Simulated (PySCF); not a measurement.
C2H9FSi2, SMILES C[Si@@H](F)C[SiH3].

Geometry: TPSSh-D3(BJ)/def2-SVP. The structure was generated by enumeration; whether it is a known compound was not checked. Other conformers were not sampled.

Two levels are set side by side: PBE/def2-TZVP (PySCF) and ωB97X/def2-TZVP (PySCF). Same geometry, gas phase. Differences are taken from unrounded values.

```csv
quantity,ωB97X,PBE,PBE minus ωB97X
orbital gap (eV),13.47,7.06,-6.41
highest occupied level (eV),-10.98,-7.33,3.65
lowest empty level (eV),2.49,-0.27,-2.76
dipole moment (D),2.40,2.34,-0.06
mean polarisability (bohr³),74.9,79.0,4.1
```

Without exact exchange PBE keeps part of each electron's self-repulsion, which lifts occupied levels and narrows the gap. PBE's more diffuse valence density responds more strongly to a field. Differences between two approximate levels are no errors against the true value.

Rough cost on one machine, each run with all the roots and properties that it gave: ωB97X against PBE within a factor of 2.
